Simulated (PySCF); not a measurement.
Level of theory: PBE0/[At def2-TZVP with ECP60, H def2-TZVP], scalar-relativistic core potentials, density fitting, no spin–orbit coupling, PySCF.

```xyz
6
charge 0 multiplicity 1, angstrom
At    0.0000    0.0000   -0.0133
H     0.0000    0.0000    1.7086
H     1.9162    0.0000    0.2646
H     0.0000    1.9162    0.2646
H    -1.9162    0.0000    0.2646
H     0.0000   -1.9162    0.2646
```

AtH₅ (singlet), along the line from At1 (at 0) through H2 (at 1.722 Å). Core electrons replaced by a potential are absent, the electrostatic potential uses the reduced nuclear charge, and values within about 0.7 Å of such atoms have no physical meaning.

Problem. Tabulate the fields along this line at 0.86, 1.03, 1.21, 1.38, 1.55, 1.81, 1.98, 2.15, 2.32, 2.50, 2.67 Å.

Solution. 
| distance (Å) | electron density (e/Å³) | electron localisation function | electrostatic potential (V) |
| --- | --- | --- | --- |
| 0.86 | 1.49 | 0.287 | 39.3 |
| 1.03 | 1.02 | 0.55 | 22.8 |
| 1.21 | 0.991 | 0.904 | 17.1 |
| 1.38 | 1.18 | 0.99 | 22.6 |
| 1.55 | 1.64 | 0.999 | 59.1 |
| 1.81 | 1.81 | 1 | 141 |
| 1.98 | 0.829 | 1 | 32.4 |
| 2.15 | 0.374 | 0.999 | 13.4 |
| 2.32 | 0.174 | 0.999 | 6.75 |
| 2.50 | 0.0825 | 0.998 | 3.88 |
| 2.67 | 0.0407 | 0.996 | 2.49 |

On a grid of 0.09 Å the density has a local minimum along the bond near 1.12 Å from At, at 0.98 e/Å³, where the ELF is 0.76.

Spin–orbit coupling, left out here, can matter for elements this heavy.

The PySCF run behind this (6 atoms in its input) took 0.7 s (wall time) on 2 threads of Arm Neoverse V1. The host was shared, so the time is rough.
